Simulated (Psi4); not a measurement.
C3H9SeSi, charge -1, singlet, geometry from GFN2-xTB (a state made from the parent by changing its charge) (a gas-phase anion, which may not be bound at this level); MN15/STO-3G (Psi4).

The Psi4 input:
```
memory 2 GB

molecule {
-1 1
C    -0.77180922    1.32235238   -1.69682525
Si   -0.17134607   -0.17478338   -0.66996547
C     1.29729899   -0.92123172   -1.64069152
C    -1.57418854   -1.47085701   -0.76290977
Se    0.35722148    0.36438758    1.39674088
H    -1.02854891    1.03855189   -2.71440019
H    -1.64817593    1.76962183   -1.23853508
H    -0.00077427    2.08494746   -1.74212742
H     1.66046526   -1.81801787   -1.14877354
H     1.01906987   -1.18173069   -2.65884947
H     2.12079845   -0.21552517   -1.68457037
H    -1.82259483   -1.72564766   -1.79018422
H    -2.47090046   -1.09441245   -0.28093915
H    -1.28383199   -2.38157951   -0.24873466
}

set {
  basis sto-3g
}

energy('mn15')
print_variables()
```

What the program printed (banner, timings and long lists left out):

```
   => Loading Basis Set <=

    Name: STO-3G
    Role: ORBITAL
    Keyword: BASIS

         ---------------------------------------------------------
                                   SCF
               by Justin Turney, Rob Parrish, Andy Simmonett
                          and Daniel G. A. Smith
                              RKS Reference
         ---------------------------------------------------------

  ==> Geometry <==

    Molecular point group: c1
    Full point group: C1

    Geometry (in Angstrom), charge = -1, multiplicity = 1:

       Center              X                  Y                   Z               Mass
    ------------   -----------------  -----------------  -----------------  -----------------
         C           -0.822071102310     1.271082208450    -1.893349902227    12.000000000000
         SI          -0.221607952310    -0.226053551550    -0.866490122227    27.976926534650
         C            1.247037107690    -0.972501891550    -1.837216172227    12.000000000000
         C           -1.624450422310    -1.522127181550    -0.959434422227    12.000000000000
         SE           0.306959597690     0.313117408450     1.200216227773    79.916521800000
         H           -1.078810792310     0.987281718450    -2.910924842227     1.007825032230
         H           -1.698437812310     1.718351658450    -1.435059732227     1.007825032230
         H           -0.051036152310     2.033677288450    -1.938652072227     1.007825032230
         H            1.610203377690    -1.869288041550    -1.345298192227     1.007825032230
         H            0.968807987690    -1.233000861550    -2.855374122227     1.007825032230
         H            2.070536567690    -0.266795341550    -1.881095022227     1.007825032230
         H           -1.872856712310    -1.776917831550    -1.986708872227     1.007825032230
         H           -2.521162342310    -1.145682621550    -0.477463802227     1.007825032230
         H           -1.334093872310    -2.432849681550    -0.445259312227     1.007825032230

  Running in c1 symmetry.

  Rotational constants: A =      0.10670  B =      0.04597  C =      0.04597 [cm^-1]
  Rotational constants: A =   3198.79992  B =   1378.25152  C =   1378.25152 [MHz]
  Nuclear repulsion =  415.439229631876685

  Charge       = -1
  Multiplicity = 1
  Electrons    = 76
  Nalpha       = 38
  Nbeta        = 38

  ==> Algorithm <==

  SCF Algorithm Type is DF.
  DIIS enabled.
  MOM disabled.
  Fractional occupation disabled.
  Guess Type is SAD.
  Energy threshold   = 1.00e-06
  Density threshold  = 1.00e-06
  Integral threshold = 1.00e-12

  ==> Primary Basis <==

  Basis Set: STO-3G
    Blend: STO-3G
    Number of shells: 31
    Number of basis functions: 51
    Number of Cartesian functions: 52
    Spherical Harmonics?: true
    Max angular momentum: 2

  ==> DFT Potential <==

   => LibXC <=

    Version 7.1.2
    S. Lehtola, C. Steigemann, M. J. T. Oliveira, and M. A. L. Marques,  SoftwareX 7, 1–5 (2018) (10.1016/j.softx.2017.11.002)

   => Composite Functional: MN15 <=

   MN15 Hybrid Meta-GGA Exchange-Correlation Functional

    H. S. Yu, X. He, S. L. Li, and D. G. Truhlar, Chem. Sci. 7, 5032-5051, 2016

    Deriv               =              1
    GGA                 =           TRUE
    Meta                =           TRUE

    Exchange Hybrid     =           TRUE
    MP2 Hybrid          =          FALSE

   => Exchange Functionals <=

    1.0000   XC_HYB_MGGA_X_MN15

   => Exact (HF) Exchange <=

    0.4400               HF

   => Correlation Functionals <=

    1.0000   XC_MGGA_C_MN15

   => LibXC Density Thresholds  <==

    XC_MGGA_C_MN15:  1.00E-15
    XC_HYB_MGGA_X_MN15:  1.00E-15

   => Molecular Quadrature <=

    Radial Scheme          =       TREUTLER
    Pruning Scheme         =           NONE
    Nuclear Scheme         =       TREUTLER

    Blocking Scheme        =         OCTREE
    BS radius alpha        =              1
    Pruning alpha          =              1
[...]

    Name: (STO-3G AUX)
    Role: JKFIT
    Keyword: DF_BASIS_SCF

  ==> Integral Setup <==

  SCF_SUBTYPE=INCORE selected. In-core MEM_DF algorithm will be used.
  Using in-core AOs.

  ==> MemDFJK: Density-Fitted J/K Matrices <==

    J tasked:                   Yes
    K tasked:                   Yes
    wK tasked:                   No
    Algorithm:                 Core
    Schwarz Cutoff:           1E-12
    Mask sparsity (%):       5.0750
    Fitting Condition:        1E-10

   => Auxiliary Basis Set <=

  Basis Set: (STO-3G AUX)
    Blend: DEF2-UNIVERSAL-JKFIT
    Number of shells: 227
    Number of basis functions: 781
    Number of Cartesian functions: 973
    Spherical Harmonics?: true
    Max angular momentum: 5

  Minimum eigenvalue in the overlap matrix is 2.2691208176E-01.
  Reciprocal condition number of the overlap matrix is 9.5251370260E-02.
    Using symmetric orthogonalization.

  ==> Pre-Iterations <==

  SCF Guess: Superposition of Atomic Densities via on-the-fly atomic UHF (no occupation information).

   -------------------------
    Irrep   Nso     Nmo
   -------------------------
     A         51      51
   -------------------------
    Total      51      51
   -------------------------

  ==> Iterations <==

                           Total Energy        Delta E     RMS |[F,P]|

   @DF-RKS iter SAD: -2770.91375942787408   -2.77091e+03   0.00000e+00
   @DF-RKS iter   1: -2775.09626813450905   -4.18251e+00   7.65030e-03 ADIIS/DIIS
   @DF-RKS iter   2: -2775.13103536173230   -3.47672e-02   8.59827e-03 ADIIS/DIIS
   @DF-RKS iter   3: -2775.29911841157218   -1.68083e-01   8.70078e-04 ADIIS/DIIS
   @DF-RKS iter   4: -2775.30045629899223   -1.33789e-03   4.25819e-04 ADIIS/DIIS
   @DF-RKS iter   5: -2775.30079067587167   -3.34377e-04   3.60537e-05 DIIS
   @DF-RKS iter   6: -2775.30079575341369   -5.07754e-06   3.24595e-06 DIIS
   @DF-RKS iter   7: -2775.30079581580867   -6.23950e-08   3.25409e-07 DIIS
  Energy and wave function converged.

  ==> Post-Iterations <==

   Electrons on quadrature grid:
      Ntotal   =   76.0000125551 ; deviation = 1.256e-05

    Orbital Energies [Eh]
    ---------------------

    Doubly Occupied:

[...]
    Virtual:

[...]
      51A      0.714760

    Final Occupation by Irrep:
              A
    DOCC [    38 ]
    NA   [    38 ]
    NB   [    38 ]

  @DF-RKS Final Energy: -2775.30079581580867

   => Energetics <=

    Nuclear Repulsion Energy =            415.4392296318766853
    One-Electron Energy =               -4732.0155285132022982
    Two-Electron Energy =                1610.7091879617098584
    DFT Exchange-Correlation Energy =     -69.4336848961923039
    Empirical Dispersion Energy =           0.0000000000000000
    VV10 Nonlocal Energy =                  0.0000000000000000
    Total Energy =                      -2775.3007958158082147

Computation Completed

Properties will be evaluated at   0.000000,   0.000000,   0.000000 [a0]

Properties computed using the SCF density matrix

 Multipole Moments:

 ------------------------------------------------------------------------------------
     Multipole            Electronic (a.u.)      Nuclear  (a.u.)        Total (a.u.)
 ------------------------------------------------------------------------------------

 L = 1.  Multiply by 2.5417464519 to convert [e a0] to [Debye]
 Dipole X            :          6.8632925           -7.1235896           -0.2602971
 Dipole Y            :          7.0008846           -7.2664935           -0.2656088
 Dipole Z            :         26.8354014          -27.8533327           -1.0179313
 Magnitude           :                                                    1.0837374

 ------------------------------------------------------------------------------------

  Variable Map:
  ----------------------------------------------------------------------------
[...]
  Array Variable Map:
  ----------------------------------------------------------------------------
[...]
[...]
```
